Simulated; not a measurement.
cis-[Ni(NH3)2(en)2]2+ (C4H22N6Ni²⁺). Total charge 2; triplet. Geometry PBE-D4/def2-SVP, basis def2-TZVP.

| atom | x (Å) | y (Å) | z (Å) |
| --- | --- | --- | --- |
| C1 | -0.8237 | 2.4378 | 1.0378 |
| C2 | -0.7688 | 2.6369 | -0.4699 |
| C3 | -1.0840 | -2.4968 | 0.6037 |
| C4 | -1.3248 | -2.2719 | -0.8820 |
| N5 | 2.1527 | 0.5636 | 1.1775 |
| N6 | 1.8475 | -0.8709 | -1.4709 |
| N7 | -0.8821 | 0.9830 | 1.3405 |
| N8 | 0.3835 | 1.8781 | -1.0232 |
| N9 | 0.2367 | -1.9265 | 0.9783 |
| N10 | -1.2082 | -0.8208 | -1.1849 |
| Ni11 | 0.4463 | -0.0344 | -0.0323 |
| H12 | 2.9724 | 0.8862 | 0.6382 |
| H13 | 2.5286 | -0.1957 | 1.7680 |
| H14 | 1.9777 | 1.3322 | 1.8447 |
| H15 | 2.2867 | -0.1622 | -2.0803 |
| H16 | 1.4498 | -1.5550 | -2.1343 |
| H17 | 2.6500 | -1.3694 | -1.0531 |
| H18 | -1.8582 | 0.6638 | 1.2408 |
| H19 | -0.6746 | 0.8326 | 2.3392 |
| H20 | -1.6802 | 2.9960 | 1.4709 |
| H21 | 0.0899 | 2.8575 | 1.5096 |
| H22 | -1.6969 | 2.2505 | -0.9415 |
| H23 | -0.7212 | 3.7192 | -0.7135 |
| H24 | 1.2462 | 2.4198 | -0.8571 |
| H25 | 0.3018 | 1.8412 | -2.0502 |
| H26 | 0.9750 | -2.5905 | 0.6969 |
| H27 | 0.3089 | -1.8890 | 2.0061 |
| H28 | -1.1648 | -3.5771 | 0.8475 |
| H29 | -1.8659 | -1.9818 | 1.2008 |
| H30 | -0.5613 | -2.8164 | -1.4769 |
| H31 | -2.3084 | -2.6904 | -1.1822 |
| H32 | -2.0996 | -0.3606 | -0.9438 |
| H33 | -1.1309 | -0.6890 | -2.2046 |

```csv
run,HOMO (eV),LUMO (eV)
A,-11.92,-9.97
B,-14.29,-7.87
C,-12.05,-10.06
D,-12.71,-9.35
```

Single mean-field runs in def2-TZVP are fitted with def2-universal-jkfit.

HOMO and LUMO are taken over both spins.

Task: The runs used BLYP, PBE, PBE0, r2SCAN. Estimate which is which.

Result: A BLYP (0 % exact exchange); B PBE0 (25 % exact exchange); C PBE (0 % exact exchange); D r2SCAN (0 % exact exchange). Exact exchange lowers occupied and raises empty levels; among semilocal functionals meta-GGAs tend to open the gap a little, and such runs are hard to tell apart. The gap grows from 1.95 eV (BLYP) to 6.41 eV (PBE0).

Run times: 4 timed runs behind this (inputs of 33 atoms) took 3.5 to 4.9 s of wall time each, on one NVIDIA H100 GPU, with 2 threads of AMD EPYC 7R13. Of these: PBE-D4/def2-TZVP single point, 4 s. Launch command: `dft run in.yaml --threads 2 --pin off --events-out ev --progress --plain --max-ram 22528MiB --backend cuda --devices 0, --max-vram 18GiB`. The hosts and some GPUs were shared, and the program was a development build.
